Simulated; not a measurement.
`CB(O)[SiH3]` + NH₃ → `CB(N)[SiH3]` + H₂O  (ligand exchange at a B–O bond)

Program: an electronic-structure code. Geometries: PBE0-D4/def2-TZVP. ΔE: electronic, gas phase. CBS: MP2 limit from def2 TZ/QZ plus the TZ coupled-cluster correction, frozen cores. This one scheme is used for every species. DFT in def2-TZVPP. B3LYP here is the variant with VWN-RPA as its local correlation; programs differ in this. Each species was taken in one conformer, which may not be the lowest.

Is it downhill or uphill in electronic energy at CCSD(T)/CBS, and by how much? (An estimate is asked.)

Computed: Nearly level: ΔE = -0.6 kcal/mol.

What do these levels give: B3LYP-D4, PBE0, MP2/def2-SVP, HF/def2-QZVPP, SCS-MP2/def2-QZVPP, HF/CBS(def2)? (Best estimate.)

The calculation gave: B3LYP-D4 0.0, PBE0 -0.2, MP2/def2-SVP 0.7, HF/def2-QZVPP 1.6, SCS-MP2/def2-QZVPP -0.4, HF/CBS(def2) 1.6 kcal/mol.

Largest T1 diagnostic among the species: 0.013.

Leaving LDA and LC-ωPBE aside and taking each functional with its dispersion term where it has one, the values, not all of them listed here, spread over 2.1 kcal/mol, from revPBE-D4 to B97M-V. LDA lies −1.1 kcal/mol from PBE without D4. At CCSD(T), def2-SVP lies +1.6 kcal/mol from the extrapolated value and def2-TZVPP +0.6 kcal/mol. In def2-TZVPP, CCSD(T) changes the Hartree–Fock value by −1.7 kcal/mol (the triples alone add −0.1 kcal/mol) and MP2 changes it by −2.3 kcal/mol.

Wall times of runs on species here (3 to 12 atoms): revPBE-D4/def2-TZVPP single point (4 runs), 0.2 to 4 s each; CCSD(T)/def2-TZVPP single point (4 runs), 0.3 s to 12 min each. They ran on 2 threads of various AMD EPYC, Arm Neoverse and Intel Xeon processors (where recorded). Some hosts were shared, so the times are rough. The program was a development build.
